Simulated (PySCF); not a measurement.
Cf⁹¹⁺ (californium, charge +91) across methods

[He] 2s2 2p3, high-spin 4S determinant. All numbers are calculated (PySCF 2.14, no relativity, point nucleus, in an even-tempered Gaussian basis (17 s from 86 bohr⁻², ratio 2.2; 10 p from 110 bohr⁻², ratio 2.2; 5 d from 410 bohr⁻², ratio 2.4; 5 f from 610 bohr⁻², ratio 2.4; 4 g from 910 bohr⁻², ratio 2.4)).

```tsv
method	E (hartree)	mean ε 2s α (eV)	mean ε 2s β (eV)	mean ε 2p α (eV)	Σ⟨r²⟩ (bohr²)	⟨S²⟩
PBEsol	-15179.91	-29919.3	-29805.8	-29583.6	0.01985	3.750
r2SCAN	-15184.78	-29963.8	-29821.6	-29615.9	0.01984	3.750
PBE0	-15184.09	-29990.7	-29848.8	-29643.6	0.01984	3.750
UHF	-15184.81547	-30185.6	-29954.2	-29809.6	0.01984	3.750
PBE	-15183.78	-29925.3	-29812.8	-29587.9	0.01985	3.750
LDA	-15174.14	-29910.7	-29797.5	-29578.8	0.01985	3.750
M06-2X	-15185.00	-30038.4	-29888.7	-29702.2	0.01984	3.750
```

A non-relativistic calculation at this Z misses sizeable relativistic shifts. Spin-orbit coupling, which splits the p, d and f shells strongly at this Z, is absent. Spin-orbit coupling is strong in this species (close to jj coupling), so the high-spin LS determinant is a model state, not a physical level.
